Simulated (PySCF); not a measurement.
**Correlation energy of Ar⁺ (argon, charge +1)**

[Ne] 3s1 3p6, 2S determinant (an excited configuration). Computed with PySCF 2.14 in aug-cc-pVQZ-DK (7s6p4d3f2g, 84 functions), with the spin-free X2C one-electron Hamiltonian (Gaussian nucleus). Frozen: [Ne]; 7 electrons correlated.

```json
{"level": "CCSD", "correlation energy (mhartree)": "-363.53"}
{"level": "(T)", "correlation energy (mhartree)": "-37.26"}
{"level": "CCSD(T)", "correlation energy (mhartree)": "-400.79"}
```

Diagnostics: T1 = 0.014, D1 = 0.0291, largest double amplitude 0.170.

A double-excitation amplitude exceeds 0.15, a sign of near-degeneracy.

Cost of the coupled-cluster step: of the order of 18 core-seconds, for 7 correlated electrons.
